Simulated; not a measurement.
Input:

Input:
```yaml
crystal:
  periodic: [false, false, false]
  atoms:
    - {symbol: Be, position_ang: [-0.90991514, -0.52635867, -0.69382244]}
    - {symbol: C, position_ang: [0.30786388, 0.17809004, 0.23475032]}
    - {symbol: H, position_ang: [0.86726306, -0.57499595, 0.80022571]}
    - {symbol: H, position_ang: [-0.10131557, 0.89286335, 0.95689965]}
    - {symbol: H, position_ang: [1.02652982, 0.71902706, -0.39033749]}
basis:
  gaussian:
    orbitals: def2-TZVP
hamiltonian:
  xc: {name: wB97X-V}
magnetization: {spin_polarized: true, initial_magnetization: 1}
relax: {f_tol: 0.003, max_steps: 100}
```

**Question.** Which total energy does the run end on?

**Answer.** -54.58567 Eh (wB97X-V/def2-TZVP). The basis has 68 functions.

It need not be the lowest isomer of its formula.
